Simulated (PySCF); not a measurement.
OsCp(CO)2(GeH3), C₇H₈GeO₂Os (singlet state).
Geometry (PBE0-D3(BJ)/def2-SVP, Å), atoms numbered from 1 in this order:
```xyz
19
C7H8GeO2Os angstrom
Os     0.1806    0.3674   -0.3927
C     -0.9894    0.4949    1.5681
C      0.0365    1.4974    1.5879
C      1.2955    0.8413    1.5460
C      1.0583   -0.5732    1.5006
C     -0.3508   -0.7780    1.5214
H     -2.0626    0.6701    1.6101
H     -0.1239    2.5729    1.6404
H      2.2703    1.3256    1.5622
H      1.8172   -1.3531    1.4816
H     -0.8551   -1.7434    1.5071
C      1.5837    0.2540   -1.6311
O      2.4760    0.1815   -2.3542
C     -0.7600    1.5017   -1.5507
O     -1.3557    2.2189   -2.2253
Ge    -0.8796   -1.5269   -1.6256
H     -2.3604   -1.7039   -1.2009
H     -0.1713   -2.8664   -1.2954
H     -0.8719   -1.3877   -3.1651
```

Probes without a nucleus sit at each ring's centroid and 1 Å off its mean plane on both sides; NICS is minus the shielding there, NICSzz its component along the normal. Level: GIAO B3LYP/pcSseg-1 (pcSseg-2 on Ge, def2-TZVP on Os) (PySCF, non-relativistic apart from core potentials, gas phase) on the PBE0-D3(BJ)/def2-SVP geometry, one conformer. Atoms past krypton carry core potentials. Spin–orbit coupling is left out although an atom past zinc is present.

Ring bond lengths (Å): C2–C3 1.434, C3–C4 1.420, C4–C5 1.435, C5–C6 1.424, C6–C2 1.425.

Task: Give the NICS values of each ring in ppm.

Result: 
| ring | type | NICS(0) | NICS(1), two faces | NICS(1)zz, two faces | rms pucker (Å) | centre to ring atoms, mean (Å) |
| --- | --- | --- | --- | --- | --- | --- |
| C2–C3–C4–C5–C6 | 5-membered carbocycle | -25.7 | -12.5 / -55.5 | -32.5 / -60.8 | 0.00 | 1.21 |

Task: What can be read from them?

Result: 
- C2–C3–C4–C5–C6: mean NICS(1)zz -46.6 ppm, shielded. C2, C3, C4, C5, C6 have four or more neighbours, so the value isn't read as a sign of a π ring current. The two faces differ by 28.3 ppm, so no symmetry operation interchanges them. NICS(0) lies 8 ppm above the mean NICS(1).

Task: At the first NICS(1) probe listed for ring C2–C3–C4–C5–C6, 1 Å off the ring, what do the in-plane components average?

Result: The isotropic value is a third of the trace: (3 × -12.5 − (-32.5))/2 = -2.5 ppm.

Task: List the ring angles.

Result: 
- C2–C3–C4–C5–C6: C2 107.7°, C3 108.1°, C4 108.0°, C5 107.7°, C6 108.4°; sum 540.0° against 540° for a flat convex ring.

Task: How shielded are the nuclei of the rings and their hydrogens (means over atoms taken as equivalent)?

Result: 
```
  atoms                     environment  σ isotropic (ppm)
C2 (×5)  carbon bonded to 2 C, Os and H               90.5
H7 (×5)              hydrogen on carbon              26.52
```

Task: How do the values depend on the level or the medium?

Result: 
| level | NICS(0), C2–C3–C4–C5–C6 | mean NICS(1)zz, C2–C3–C4–C5–C6 |
| --- | --- | --- |
| B3LYP/pcSseg-1 (pcSseg-2 on Ge, def2-TZVP on Os), gas | -25.7 | -46.6 |
| PBE/pcSseg-1 (pcSseg-2 on Ge, def2-TZVP on Os), gas | -24.8 | -47.6 |
| PBE0/pcSseg-1 (pcSseg-2 on Ge, def2-TZVP on Os), gas | -26.1 | -48.4 |

The geometry is the same throughout.

Time and hardware: 3 timed runs behind this (inputs of 19 atoms) took 96 s to 2.2 min of wall time each, on one thread of Arm Neoverse V1. The hosts were shared with other jobs.
